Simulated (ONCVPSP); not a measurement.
**LDA (Perdew-Wang 92) ONCV dataset for Sn, scalar-relativistic all-electron reference.**

Input for ONCVPSP 4.0.1:

```
# ATOM AND REFERENCE CONFIGURATION
# atsym  z   nc   nv     iexc    psfile
  Sn 50.00    9    2  -001012      upf
#
#   n    l    f
    1    0    2.00
    2    0    2.00
    2    1    6.00
    3    0    2.00
    3    1    6.00
    3    2   10.00
    4    0    2.00
    4    1    6.00
    4    2   10.00
    5    0    1.00
    5    1    3.00
#
# PSEUDOPOTENTIAL AND OPTIMIZATION
# lmax
    1
#
#   l,   rc,      ep,       ncon, nbas, qcut
    0    1.55    0.00    5    8    3.70
    1    2.60    0.00    4    8    3.50
#
# LOCAL POTENTIAL
# lloc, lpopt,  rc(5),   dvloc0
    4    5    1.45    0.00
#
# VANDERBILT-KLEINMAN-BYLANDER PROJECTORs
# l, nproj, debl
    0    2    1.20
    1    1    1.30
#
# MODEL CORE CHARGE
# icmod, fcfact, rcfact
    1    0.55    0.00
#
# LOG DERIVATIVE ANALYSIS
# epsh1, epsh2, depsh
   -2.00    5.00    0.02
#
# OUTPUT GRID
# rlmax, drl
    6.00    0.01
#
# TEST CONFIGURATIONS
# ncnf
    4
# nvcnf
#   n    l    f
    2
    5    0    2.00
    5    1    2.00
#
    2
    5    0    2.00
    5    1    1.00
#
    2
    5    0    2.00
    5    1    0.00
#
    2
    5    0    0.00
    5    1    4.00
#
```

Command:

```bash
oncvpsp.x < Sn.dat > Sn.out
```

Resulting log (shortened: citation, most of the input echo, consistency checks and plot data are left out):

```
ONCVPSP  (Optimized Norm-Conservinng Vanderbilt PSeudopotential)
scalar-relativistic version 4.0.1

#   n    l    f        energy (Ha)
    1    0    2.00    -1.0650574E+03
    2    0    2.00    -1.6086594E+02
    2    1    6.00    -1.4450332E+02
    3    0    2.00    -3.1068733E+01
    3    1    6.00    -2.5721292E+01
    3    2   10.00    -1.7463906E+01
    4    0    2.00    -4.9680446E+00
    4    1    6.00    -3.3473580E+00
    4    2   10.00    -1.0057690E+00
    5    0    1.00    -4.2941567E-01
    5    1    3.00    -1.6457007E-01

Reference configufation results
  iterations    25
  all-electron total energy (Ha)   -6.17160691D+03

Begin loop to  construct optimized pseudo wave functions
and semi-local pseudopoentials for all angular momenta

   Wellstate for l =  0  n =  6
     eigenvalue =   0.7706
     asymptotic potential =   1.2706
     half-point radius =  3.6911

Calculating optimized projector #   1

 for l=   0

    Fraction of norm inside rc  0.143314
    Optimizing pswf for qcut=   3.70 a_B^-1,  ecut=   6.84 Ha

optimize: ERROR ps0norm > uunorm, code will stop
```

The run stopped because the continuity conditions at rc already need more norm inside rc than the all-electron wave has, so norm conservation cannot be met.

The run took about 0.32 s on one core of a shared server CPU.
